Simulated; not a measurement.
Problem. These are the eigenvalues of the occupied orbitals of an atom or ion with whole-number occupations (eV). Calculated with a radial shooting solver on a logarithmic mesh with Libxc functionals: non-relativistic Kohn-Sham, exchange-only B88, spin-polarised, spherical densities, point nucleus.

1s up: -159677.1
1s down: -159677.1
2s up: -28993.17
2s down: -28993.16
2p up: -28254.45
2p down: -28254.44
3s up: -7891.882
3s down: -7891.874
3p up: -7512.260
3p down: -7512.248
3d up: -6801.923
3d down: -6801.913
4s up: -2268.916
4s down: -2268.901
4p up: -2080.190
4p down: -2080.174
4d up: -1724.840
4d down: -1724.824
4f up: -1223.205
4f down: -1223.191
5s up: -577.1580
5s down: -577.1289
5p up: -493.1458
5p down: -493.1149
5d up: -339.6218
5d down: -339.5866
5f up: -140.4637
5f down: -140.4178
6s up: -103.7119
6s down: -103.6259
6p up: -74.4072
6p down: -74.3073
6d up: -27.0952
6d down: -26.8163
7s up: -10.0093
7s down: -8.0734
7p up: -4.5085

Which element is it, and in what charge state? The configuration may be excited. Open shells, if any, are filled with parallel spins first.

Solution. Z = 115, moscovium, charge 0: Mc in [Rn] 5f14 6d10 7s2 7p3. The list shows which subshells hold electrons but not how many an open one holds; the 1s level, -5868 hartree, gives Z - s = 108.3 by -(Z - s)^2/2, which with screening narrows Z to a few neighbours, and the depths of the outer levels then fix element, charge and occupations together.

Timing: the calculation behind this took 0.54 s of wall time on one thread of Arm Neoverse N1. The host was shared, so the time is rough.
